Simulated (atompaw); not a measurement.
## How hard is this americium (Am) PAW (atompaw) potential?

atompaw 4.2.0.5 input, output lines left out:

```
Am 95
GGA-PBESOL scalarrelativistic loggrid 2001 logderivrange -6 5 276
7 7 6 5 0 0
7 1 0
6 2 0
5 3 7
0 0 0
c
c
c
c
c
v
v
c
c
c
c
v
v
c
c
c
v
c
v
3
3.00 2.50 2.65 2.25
n
n
y
1.3
n
y
2.6
n
custom polynom vanderbiltortho gaussian
bessel
2.45
3.00
2.65
3.00
3.00
3.00
1.25
1.25
```

The pseudo-atom Hamiltonian at the reference potential is diagonalised in spherical Bessel functions j_l(qr) that vanish at 20 bohr, with q² up to the cutoff. All-electron valence levels (Ry): 6s -3.7407, 7s -0.2873, 6p -1.6829, 7p -0.0667, 6d -0.0882, 5f -0.1878.

Task: How do the lowest levels (Ry) of each channel move with the cutoff, and are there ghosts?

Result:

| cutoff (Ry) | s #1 | s #2 | p #1 | p #2 | p #3 | d #1 | d #2 | f #1 | Σ f·Δε (mRy) |
| --- | --- | --- | --- | --- | --- | --- | --- | --- | --- |
| 8 | -3.7375 | -0.2871 | -1.6695 | -0.0664 | 0.0554 | -0.0870 | 0.0577 | 0.0975 | 2084.5 |
| 15 | -3.7402 | -0.2873 | -1.6823 | -0.0666 | 0.0553 | -0.0880 | 0.0576 | 0.0974 | 2001.5 |
| 21 | -3.7407 | -0.2873 | -1.6829 | -0.0666 | 0.0553 | -0.0881 | 0.0575 | 0.0974 | 1997.2 |
| 30 | -3.7407 | -0.2873 | -1.6829 | -0.0666 | 0.0553 | -0.0882 | 0.0575 | 0.0973 | 1996.2 |
| 45 | -3.7407 | -0.2873 | -1.6829 | -0.0666 | 0.0553 | -0.0882 | 0.0575 | 0.0196 | 1452.1 |
| 60 | -3.7407 | -0.2873 | -1.6829 | -0.0666 | 0.0553 | -0.0882 | 0.0575 | -0.1556 | 225.7 |
| 80 | -3.7407 | -0.2873 | -1.6829 | -0.0666 | 0.0553 | -0.0882 | 0.0575 | -0.1831 | 33.0 |
| 100 | -3.7407 | -0.2873 | -1.6829 | -0.0666 | 0.0553 | -0.0882 | 0.0575 | -0.1848 | 21.3 |
| 140 | -3.7407 | -0.2873 | -1.6829 | -0.0666 | 0.0553 | -0.0882 | 0.0575 | -0.1875 | 2.2 |
| 200 | -3.7407 | -0.2873 | -1.6829 | -0.0666 | 0.0553 | -0.0882 | 0.0575 | -0.1878 | 0.4 |
| 260 | -3.7407 | -0.2873 | -1.6829 | -0.0666 | 0.0553 | -0.0882 | 0.0575 | -0.1878 | 0.2 |
| 400 | -3.7407 | -0.2873 | -1.6829 | -0.0666 | 0.0553 | -0.0882 | 0.0575 | -0.1878 | 0.0 |

Result: no extra level below or beside the all-electron valence levels (s, p, d, f tested); 10 mRy is reached at 120 Ry and 1 mRy at 200 Ry.

Time and hardware: the atompaw run behind this took 25 s of wall time on one thread (processor not recorded).
